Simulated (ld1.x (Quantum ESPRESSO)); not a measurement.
# Scattering properties, TM potential for cobalt

- Element: cobalt (Co)
- Generator: ld1.x (Quantum ESPRESSO) 7.5
- Type: norm-conserving Troullier–Martins (Kleinman–Bylander form)
- Functional: BLYP
- Relativity: scalar-relativistic
- Frozen core: [Ne] 3s2
- Valence charge: 15
- Reference configuration: 3p6 3d7 4s2 4p0
- Partial waves: 4s (bound): rc 1.80 bohr; 3p (bound): rc 0.90 bohr; 3d (bound): rc 1.55 bohr; 4f channel at 0.15 Ry: rc 1.35 bohr
- Local potential: all-electron potential smoothed inside 1.65 bohr (lloc = -2)
- Core correction: Bessel-smoothed model core, default radius (core density twice the valence density)

The phase is arctan(r·u′/u) with u = r·R(r), unwrapped; energies in Ry, scanned from -7 to 5 Ry. A pole is an energy at which the radial function vanishes at the test radius. The pseudo phase is shifted by a multiple of π to meet the all-electron one at the reference energy, and phase errors are pseudo minus all-electron; the curves can meet again beyond the range given. Levels narrower than the energy grid can be missing from the lists of poles.

```csv
channel,radius (bohr),reference energy (Ry),"poles, all-electron","poles, pseudo",unbroken range about the reference energy with phases within 0.05 rad,phase error 1 Ry above the reference energy (rad)
s,1.96,-0.40,4.78,1.95,below 0.4,-0.078
p,1.96,-4.81,-4.70,-4.70,below -0.1,+0.002
d,1.96,-0.60,-0.20,-0.20,below 1.7,+0.012
f,1.96,0.15,none,none,the whole range,+0.000
```

Phases in the s channel:

| E (Ry) | all-electron | pseudo |
| --- | --- | --- |
| -7.00 | 1.400 | 1.356 |
| -6.74 | 1.383 | 1.351 |
| -6.48 | 1.371 | 1.346 |
| -6.22 | 1.362 | 1.340 |
| -5.96 | 1.353 | 1.334 |
| -5.70 | 1.345 | 1.327 |
| -5.44 | 1.337 | 1.320 |
| -5.18 | 1.328 | 1.313 |
| -4.92 | 1.319 | 1.304 |
| -4.66 | 1.309 | 1.295 |
| -4.40 | 1.299 | 1.285 |
| -4.14 | 1.287 | 1.274 |
| -3.88 | 1.275 | 1.262 |
| -3.62 | 1.261 | 1.248 |
| -3.36 | 1.245 | 1.233 |
| -3.10 | 1.227 | 1.215 |
| -2.84 | 1.207 | 1.195 |
| -2.58 | 1.183 | 1.171 |
| -2.32 | 1.155 | 1.143 |
| -2.06 | 1.121 | 1.110 |
| -1.80 | 1.080 | 1.070 |
| -1.54 | 1.029 | 1.020 |
| -1.28 | 0.964 | 0.957 |
| -1.02 | 0.879 | 0.874 |
| -0.76 | 0.765 | 0.763 |
| -0.50 | 0.609 | 0.609 |
| -0.24 | 0.394 | 0.393 |
| 0.02 | 0.111 | 0.100 |
| 0.28 | -0.214 | -0.251 |
| 0.54 | -0.522 | -0.593 |
| 0.80 | -0.770 | -0.870 |
| 1.06 | -0.953 | -1.078 |
| 1.32 | -1.085 | -1.239 |
| 1.58 | -1.183 | -1.373 |
| 1.84 | -1.257 | -1.506 |
| 2.10 | -1.315 | -1.675 |
| 2.36 | -1.361 | -1.990 |
| 2.62 | -1.399 | -2.875 |
| 2.88 | -1.431 | -3.863 |
| 3.14 | -1.458 | -4.203 |
| 3.40 | -1.481 | -4.349 |
| 3.66 | -1.502 | -4.433 |
| 3.92 | -1.520 | -4.489 |
| 4.18 | -1.537 | -4.530 |
| 4.44 | -1.553 | -4.562 |
| 4.70 | -1.567 | -4.589 |
| 4.96 | -1.580 | -4.611 |

Cost: the run behind this took 3 s of wall time on one thread (processor not recorded).
